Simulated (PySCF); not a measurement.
# Property card for `C=CO[SiH](F)F`

Species: C2H4F2OSi.
Cartesian coordinates in Å at the PBE0-D3(BJ)/def2-SVP level; atoms count from 1:
```
atom  x, y, z in Å
C1     1.9658   -0.3874    0.0085
C2     0.7781    0.1984    0.1210
O3    -0.3324   -0.2862   -0.5031
Si4   -1.9051    0.0854   -0.2303
F5    -2.4632   -0.7329    1.0337
F6    -2.0138    1.6421    0.1621
H7     2.8300    0.0454    0.5127
H8     2.0929   -1.2960   -0.5836
H9     0.6241    1.1129    0.7060
H10   -2.6954   -0.2256   -1.4248
```

Some functional groups and rings: C=C double bond and Si–H bond.

**PBE0-D3(BJ)/def2-SVP geometry optimisation, gas phase (PySCF)**

- Point group: C1
- Rotational constants A, B, C: 5.647, 1.719, 1.507 GHz

**CAM-B3LYP/def2-SVPD ground state, ΔSCF and vertical TDDFT (core frozen in the response) (PySCF)**

- Dipole moment: 1.04 D
- HOMO energy: -8.80 eV
- LUMO energy: 1.12 eV
- HOMO–LUMO gap: 9.92 eV
- Lowest singlet excitation: 6.97 eV (178 nm, f = 0.070)
- Strongest line among the 10 lowest singlet transitions: S2 at 7.15 eV (173 nm, f = 0.382)
- Lowest triplet excitation (Tamm–Dancoff): 4.26 eV
- Static isotropic polarisability: 52.6 au
- Vertical ionisation energy: 9.81 eV
- Electronic spatial extent ⟨r²⟩ about the centre of nuclear charge: 783 bohr²

PBE0/pcSseg-1 ground state and GIAO shieldings, non-relativistic (PySCF):

- Lowest Hirshfeld atomic charge: -0.20 e on O3/F5/F6
- Highest Hirshfeld atomic charge: +0.58 e on Si4
- 13C chemical shifts (computed TMS as zero) by class: 150.2 (C2), 103.6 (C1) ppm
- 1H chemical shifts (computed TMS as zero) by class: 6.77 (H9), 5.09 (H8), 4.66 (H7), 4.39 (H10) ppm
- Isotropic shieldings of nuclei other than C and H, by class: 191 (O3), 319 (F5/F6), 416 (Si4) ppm
- Mayer bond orders between heavy atoms: C1–C2 1.95, C2–O3 0.92, O3–Si4 1.00, Si4–F5 0.97, Si4–F6 0.93

Monoisotopic mass (most abundant isotopes): 109.9999 u.

The ΔSCF ionisation energy exceeds −ε(HOMO) by 1.01 eV with CAM-B3LYP. With B = h/(8π²I), that is 505.379 GHz u Å² over I, the principal moments of inertia are 89.5, 294.0 and 335.3 u Å² (most abundant isotopes). The rotational constants make it an asymmetric top with κ = (2B − A − C)/(A − C) = -0.90, nearer the prolate limit (−1). The polarisability is 7.80 Å³ as a volume (1 au = 0.148185 Å³), or 0.94 au for each of the 56 electrons.

 NMR classes are plain means over equivalent atoms (diastereotopic ones count apart unless rotation or inversion swaps them), as if these changed places fast; in this geometry the members of some classes differ.

For the geometry optimisation (PBE0-D3(BJ)/def2-SVP), hardware: Arm Neoverse V2, one thread, no GPU (shared host). Cost: 29 s.

One conformer stands for the species.
